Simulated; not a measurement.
# Cost against result

Saddle point of CH10AlNO, singlet (CH₈AlN ([CH3][AlH2][NH3]) + H₂O → AlNH₆O ([NH3][AlH2][OH]) + CH₄; bonds formed: Al1–O8, C2–H7; bonds broken: Al1–C2, H7–O8), PBE0-D4/def2-TZVP structure:

```xyz
14
angstrom
Al -0.3485 0.1237 -0.3319
C 1.0912 -1.1204 -1.3650
H -1.6261 -0.8253 -0.5407
H -0.1235 1.5577 -1.0177
H -1.0609 1.8837 1.6844
N -1.4739 1.0523 1.2758
H 1.2970 -0.6852 0.1391
O 0.9866 -0.2299 1.0923
H 0.5856 -0.8279 -2.2957
H 2.1536 -0.9241 -1.5578
H 0.9568 -2.2020 -1.2719
H -2.3658 1.3158 0.8707
H -1.6587 0.3883 2.0203
H 1.5866 0.4933 1.2983
```

Barriers are electronic and count from the start structure reached by relaxing down the imaginary mode.

Basis: as named in each row; cores frozen in the correlated methods. B3LYP uses VWN-RPA correlation. Extrapolation: Hartree–Fock as exp(−7.88 √X), correlation as X^−2.97.

Times are rough, for one single point on 8 threads of a shared host (Arm Neoverse V1).

The estimate by CCSD(T) at an estimated basis limit (MP2 extrapolated from triple and quadruple zeta, plus CCSD(T) − MP2 in triple zeta) is 1.040 eV.

```tsv
method	basis	time (s)	barrier (eV)	method less estimate
HF	STO-3G	under 1	1.702	0.662
PBE-D4	STO-3G	under 1	0.584	-0.456
SPW92	def2-SVP	under 1	0.599	-0.441
B3LYP-D4	6-31G	under 1	1.119	0.080
PBE-D4	def2-SVP	under 1	0.782	-0.258
PBE0-D4	def2-SVP	under 1	0.894	-0.146
SPW92	def2-TZVPP	under 1	0.707	-0.332
PBE-D4	def2-TZVPP	1	0.882	-0.158
BLYP-D4	def2-TZVPP	1	1.005	-0.035
B3LYP-D4	def2-TZVPP	2	1.061	0.021
BHLYP-D4	def2-TZVPP	2	1.161	0.122
PBE0-D4	def2-TZVPP	2	0.965	-0.075
CAM-B3LYP-D4	def2-TZVPP	2	1.064	0.024
wB97M-V	def2-SVP	3	0.904	-0.136
r2SCAN-D4	def2-TZVPP	3	0.888	-0.152
r2SCAN0-D4	def2-TZVPP	3	0.959	-0.081
CCSD(T)	def2-SVP	3	1.067	0.027
B2PLYP	def2-TZVPP	3	1.060	0.020
PBE-QIDH	def2-TZVPP	3	1.003	-0.037
RPA on PBE	def2-TZVPP	4	1.016	-0.023
wB97X-V	def2-TZVPP	4	1.025	-0.015
wB97M-V	def2-TZVPP	5	0.990	-0.050
B97M-V	def2-TZVPP	6	1.062	0.023
MP2	def2-QZVPP	22	0.986	-0.054
CCSD(T)	def2-TZVPP	110	1.039	-0.001
```

All methods are single points on the PBE0-D4 structures.

No T1 diagnostic of these runs exceeds 0.010.

Labels in which every atom is bracketed show which atoms are joined, not bond orders.
